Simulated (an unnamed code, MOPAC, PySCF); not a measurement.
B20 double ring, neutral singlet in the gas phase. The multiplicity was assumed; other spin states weren't computed.

Z-matrix (Å, degrees):
```
B
B 1 1.6161
B 2 1.6161 1 144.00
B 1 1.6163 2 144.03 3 -0.01
B 4 1.6163 1 143.97 2 -0.03
B 5 1.6163 4 143.97 1 0.00
B 6 1.6161 5 144.03 4 0.03
B 7 1.6161 6 144.00 5 0.01
B 8 1.6163 7 144.03 6 -0.01
B 9 1.6163 8 143.97 7 -0.03
B 2 1.7098 3 61.80 10 94.90
B 11 1.6163 2 61.79 3 -159.55
B 11 1.6163 12 143.97 2 -94.86
B 13 1.6161 11 144.03 12 0.03
B 14 1.6161 13 144.00 11 0.01
B 15 1.6163 14 144.03 13 -0.01
B 16 1.6163 15 143.97 14 -0.03
B 17 1.6163 16 143.97 15 0.00
B 18 1.6161 17 144.03 16 0.03
B 19 1.6161 18 144.00 17 0.02
```
Charge 0, spin multiplicity 1.

All levels are single points at this geometry (PBE0-D3(BJ)/def2-SVP); Pople sets use spherical d functions. Orbital energies aren't observables, and empty levels follow the basis.

```tsv
level	HOMO (eV)	LUMO (eV)	gap (eV)	dipole (D)	vertical IE, Delta-SCF (eV)
B3LYP-D3(BJ)/def2-SVPD in the unnamed code	-5.89	-3.48	2.40	0.00	7.36
CAM-B3LYP-D3(BJ)/def2-SVPD in the unnamed code	-6.97	-2.63	4.34	0.00	–
PBE-D3(BJ)/def2-SVPD in the unnamed code	-5.35	-4.04	1.31	0.00	7.30
B3LYP/6-31G* in PySCF	-5.47	-3.04	2.43	0.00	7.03
PBE/6-31G* in PySCF	-4.99	-3.68	1.31	0.00	7.01
HF/6-31G* in PySCF	-6.94	-0.35	6.59	0.00	–
AM1 in MOPAC	-6.87	-2.80	4.06	0.00	–
PM3 in MOPAC	-10.72	-4.62	6.10	0.00	–
PM7 in MOPAC	-8.21	-3.76	4.45	0.00	–
```

The unnamed code is a first-principles code.
